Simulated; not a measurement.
Reactions of `F[SiH](F)[SiH](F)F`.

Computed with an electronic-structure code on PBE0-D4/def2-TZVP structures; ΔE is electronic, products minus reactants. CBS: MP2 limit from def2 TZ/QZ plus the TZ coupled-cluster correction, frozen cores. This one scheme is used for every species, atoms too. Functionals use def2-TZVPP. Open shells (•) are unrestricted, without spin–orbit coupling. Spin–orbit coupling would lower the free atoms: a little for F. Bonds to Ge are less sure, by a few kJ/mol each and by 10 to 20 or more in all where they break to atoms, as the def2 sets lack core-valence functions. Scalar relativity is left out up to krypton. One conformer a species, not always the lowest.

```csv
reaction,B2PLYP (kcal/mol),PBE0-D4 (kcal/mol),HF/CBS(def2) (kcal/mol),CCSD(T)/CBS(def2) (kcal/mol)
`F[SiH](F)[SiH](F)F` + `O[SiH3]` → `F[SiH](F)O[SiH3]` + `F[SiH2]F`,-43.0,-38.0,-49.4,-42.9
`F[SiH](F)[SiH](F)F` → `F[Si]F` + `F[SiH2]F`,23.4,29.7,24.3,25.6
`F[SiH](F)[SiH](F)F` + `O[SiH](O)O` → `O[SiH](O)O[SiH](F)F` + `F[SiH2]F`,-42.4,-38.0,-48.5,-42.6
`F[SiH](F)[SiH](F)F` + `FC[SiH2]F` → `F[SiH2][SiH](F)F` + `FC[SiH](F)F`,-2.5,-2.5,-2.6,-2.6
`F[SiH](F)[SiH](F)F` → F• + `F[SiH][SiH](F)F`•,153.3,149.2,118.6,157.5
`F[SiH](F)[SiH](F)F` + `O[SiH2]F` → `F[SiH2]O[SiH](F)F` + `F[SiH2]F`,-41.8,-36.9,-48.5,-41.8
`F[SiH](F)[SiH](F)F` + H₂S → `F[SiH](F)S` + `F[SiH2]F`,-23.2,-21.3,-24.3,-23.3
`F[SiH](F)[SiH](F)F` + `N[SiH2]C(O)F` → `F[SiH](F)[Si](F)(F)F` + `N[SiH2]CO`,-49.2,-47.4,-51.2,-50.5
`F[SiH](F)[SiH](F)F` → `F[SiH](F)F` + `F[SiH]`,36.8,42.8,34.7,38.1
`F[SiH](F)[SiH](F)F` + `[SH][GeH3]` → `F[SiH](F)[S][GeH3]` + `F[SiH2]F`,-25.1,-23.9,-25.5,-26.2
```

Largest T1 diagnostic: 0.015, for `F[SiH]`.

Wall times of runs on species here (3 to 11 atoms): PBE0-D4/def2-TZVPP single point (22 runs), 0.25 to 4.2 s each on 2 to 4 threads, plus one NVIDIA H100 GPU for one of the runs; PBE0-D4/def2-TZVP vibrational analysis (19 runs), 2.9 s to 3.1 min each on 2 to 4 threads, plus one NVIDIA H100 GPU for one of the runs. They ran on various AMD EPYC, Arm Neoverse and Intel Xeon processors (where recorded). Some hosts and some GPUs were shared with other jobs. The program was a development build.
